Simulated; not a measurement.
Someone proposes this structure and relaxes it. C3H9Ga (intended: SMILES CC[CH2][GaH2]), all coordinates scaled by 0.85.

```xyz
13

C     -0.8244     0.9961    -0.1912
C     -0.8515    -0.2309     0.1756
C      0.2651    -0.6544     0.6040
Ga     1.4111    -0.4998    -0.6516
H     -1.6843     1.1681    -0.5584
H     -0.6285     1.5938     0.4977
H     -0.2388     1.1161    -0.9373
H     -1.0977    -0.7462    -0.5689
H     -1.4629    -0.2882     0.8875
H      0.5603    -0.2844     1.3986
H      0.1699    -1.5922     0.7195
H      1.9523     0.8212    -0.7075
H      2.4295    -1.3992    -0.6681
```
Charge 0, spin multiplicity 1.

Describe the outcome of relaxing it with PBE0/def2-TZVP, restricted.

After 41 energy evaluations the energy has fallen by 226.3 kcal/mol and the intended bonds are there. The end point (C1): minimum.

Final geometry:
```xyz
13

C     -0.9569     1.2799    -0.0165
C     -1.0134    -0.2370     0.0526
C      0.2757    -0.8498     0.5880
Ga     1.8787    -0.5998    -0.5421
H     -1.8942     1.7047    -0.3831
H     -0.7591     1.7106     0.9695
H     -0.1610     1.6157    -0.6906
H     -1.2286    -0.6347    -0.9454
H     -1.8604    -0.5335     0.6832
H      0.4966    -0.4698     1.5923
H      0.1683    -1.9363     0.7113
H      1.7341    -0.2011    -2.0612
H      3.3204    -0.8490     0.0420
```

Another start of this set ends 7.48 kcal/mol lower at this level (C[CH2][GaH][CH3]; Cs). Bonds are judged by distance (1.2 times the sum of covalent radii, 1.32 for bridging hydrogen, 1.5 where pieces are held stiffly; atoms across a flat four-ring of two O, N, S or halogen bridges, and doubly bridged s-block atoms, are not joined).
